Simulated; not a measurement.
Reactions of Cl₂FGeH₃Si, SMILES `F[Si](Cl)(Cl)[GeH3]`.

Isolated molecules relaxed with PBE0-D4/def2-TZVP; ΔE leaves out vibrations. CBS: MP2 limit from def2 TZ/QZ plus the TZ coupled-cluster correction, frozen cores. This one scheme is used for every species. DFT in def2-TZVPP. def2 core potentials past Kr. For Ga, Ge, Te outer-core shells are correlated without core-valence functions, which leaves a few kJ/mol of doubt a bond. Scalar relativity is left out up to krypton. One conformer a species, not always the lowest. Close contacts that the SMILES don't draw, and that count in the energies: Ga···O 2.24 Å in `O[SiH2][CH2][GaH2]`; Ga···O 2.24 Å in `O[SiH]([GeH3])[CH2][GaH2]`.

```json
{"reaction": "`F[Si](Cl)(Cl)[GeH3]` + `N=C=O` → `O=C=[N][GeH3]` + `F[SiH](Cl)Cl`", "CCSD/CBS(def2) (kJ/mol)": "-32", "r2SCAN-D4 (kJ/mol)": "-20", "HF/CBS(def2) (kJ/mol)": "-63"}
{"reaction": "`F[Si](Cl)(Cl)[GeH3]` + `NC=O` → `O=C[NH][GeH3]` + `F[SiH](Cl)Cl`", "CCSD/CBS(def2) (kJ/mol)": "-5", "r2SCAN-D4 (kJ/mol)": "5", "HF/CBS(def2) (kJ/mol)": "-20"}
{"reaction": "`F[Si](Cl)(Cl)[GeH3]` + `CN[SiH3]` → `C[N]([SiH3])[GeH3]` + `F[SiH](Cl)Cl`", "CCSD/CBS(def2) (kJ/mol)": "3", "r2SCAN-D4 (kJ/mol)": "12", "HF/CBS(def2) (kJ/mol)": "-6"}
{"reaction": "`F[Si](Cl)(Cl)[GeH3]` + `OC[TeH]` → `[GeH3][O]C[TeH]` + `F[SiH](Cl)Cl`", "CCSD/CBS(def2) (kJ/mol)": "-7", "r2SCAN-D4 (kJ/mol)": "2", "HF/CBS(def2) (kJ/mol)": "-30"}
{"reaction": "`F[Si](Cl)(Cl)[GeH3]` + `S[SiH2]Cl` → `F[Si](Cl)(Cl)S[SiH2]Cl` + GeH₄", "CCSD/CBS(def2) (kJ/mol)": "-47", "r2SCAN-D4 (kJ/mol)": "-51", "HF/CBS(def2) (kJ/mol)": "-44"}
{"reaction": "`F[Si](Cl)(Cl)[GeH3]` + `O[SiH2][CH2][GaH2]` → `O[SiH]([GeH3])[CH2][GaH2]` + `F[SiH](Cl)Cl`", "CCSD/CBS(def2) (kJ/mol)": "-1", "r2SCAN-D4 (kJ/mol)": "0", "HF/CBS(def2) (kJ/mol)": "2"}
{"reaction": "`F[Si](Cl)(Cl)[GeH3]` + `C1=CN1` → `[GeH3][N]1C=C1` + `F[SiH](Cl)Cl`", "CCSD/CBS(def2) (kJ/mol)": "28", "r2SCAN-D4 (kJ/mol)": "32", "HF/CBS(def2) (kJ/mol)": "17"}
{"reaction": "`F[Si](Cl)(Cl)[GeH3]` + `O[SiH2]O` → `O[SiH2]O[Si](F)(Cl)Cl` + GeH₄", "CCSD/CBS(def2) (kJ/mol)": "-120", "r2SCAN-D4 (kJ/mol)": "-115", "HF/CBS(def2) (kJ/mol)": "-149"}
```

Task: Give the CCSD(T)/CBS values in the same order. (Estimate.)

Result: Computed: -28, -4, 2, -5, -50, -1, 27, -117 kJ/mol.

Largest T1 diagnostic: 0.018, for `N=C=O`.

Wall-clock times of runs on species here (4 to 14 atoms): PBE0-D4/def2-TZVPP single point (19 runs), 0.3 to 20 s each on 2 to 4 threads, plus one NVIDIA H100 GPU for 3 of the runs; r2SCAN-D4/def2-TZVPP single point (19 runs), 0.55 to 14 s each on 2 to 4 threads, plus one NVIDIA H100 GPU for 3 of the runs; PBE0-D4/def2-TZVP relaxation (19 runs), 1.9 s to 3 min each on 2 to 4 threads, plus one NVIDIA H100 GPU for 4 of the runs; PBE0-D4/def2-TZVP vibrational analysis (16 runs), 7 s to 9.5 min each on 2 to 4 threads, plus one NVIDIA H100 GPU for 2 of the runs. They ran on various AMD EPYC, Arm Neoverse and Intel Xeon processors (where recorded). Some hosts and some GPUs were shared, so the times are rough. The program was a development build.
